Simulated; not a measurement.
Values are calculated unless marked as measured or tabulated.
The berkelium ion Bk52+, 45 electrons, occupied as [Kr] 4d9 (the NIST ground configuration).

Level of theory: Dirac Kohn-Sham, relativistic LDA (MacDonald-Vosko exchange, VWN5 correlation), spin-unpolarised, spherical densities, finite nucleus; open shells fill j = l - 1/2 first; Fermi nuclear charge, rms radius 5.82 fm (estimated from 0.836 A^(1/3) + 0.57 fm) (a radial shooting solver on a logarithmic mesh with Libxc functionals).

Energy parts (hartree):
total: -30189.1715
kinetic: 38329.7571
electron-nucleus: -74494.4672
Hartree: 6296.0758
exchange-correlation: -320.5372

Orbitals (lengths in bohr, moments of r in powers of bohr; r(max) is where P^2 peaks):
orbital,occ.,eigenvalue (hartree),<r^4>,r(max),<r>,small-component weight
1s1/2,2,-4896.766,1.503e-07,0.007411,0.01267,1.43e-01
2s1/2,2,-1011.967,0.00001978,0.04496,0.05229,3.41e-02
2p1/2,2,-982.2553,0.00001110,0.03157,0.04200,3.43e-02
2p3/2,4,-801.6988,0.00002283,0.04113,0.05286,2.84e-02
3s1/2,2,-329.7654,0.0006760,0.1268,0.1354,1.20e-02
3p1/2,2,-316.2121,0.0005642,0.1168,0.1266,1.20e-02
3p3/2,4,-273.1946,0.0009348,0.1354,0.1454,1.03e-02
3d3/2,4,-252.0860,0.0005762,0.1035,0.1248,1.01e-02
3d5/2,6,-243.5439,0.0006630,0.1084,0.1303,9.70e-03
4s1/2,2,-146.6644,0.01049,0.2719,0.2768,5.12e-03
4p1/2,2,-140.5231,0.01012,0.2660,0.2719,5.05e-03
4p3/2,4,-126.7619,0.01493,0.2966,0.3011,4.46e-03
4d3/2,4,-117.3040,0.01340,0.2796,0.2885,4.29e-03
4d5/2,5,-114.5860,0.01478,0.2877,0.2963,4.15e-03

The highest occupied level is 4d5/2 at -3118.0 eV. Summed over all electrons, <r^2> = 2.032 bohr^2, which gives a Langevin (diamagnetic) susceptibility term of -1.61 x 10^-6 cm^3/mol. For comparison, the ionisation energy in NIST's Atomic Spectra Database is 3154 eV (theoretical). In exact Kohn-Sham theory the highest level is minus the ionisation energy, but local and semilocal functionals leave it too shallow, through self-interaction and a potential that decays too fast; potentials with the right tail come closer. The density falls to 0.001 e/bohr^3 at r = 0.84 bohr. The electron density at the nucleus is 9.265e+06 e/bohr^3.

Beside tabulated values, note that spin-unpolarised runs miss the spin-polarisation part of the exchange energy of open shells.

Run time: the calculation behind this took 0.08 s (wall time) on one thread (processor not recorded).
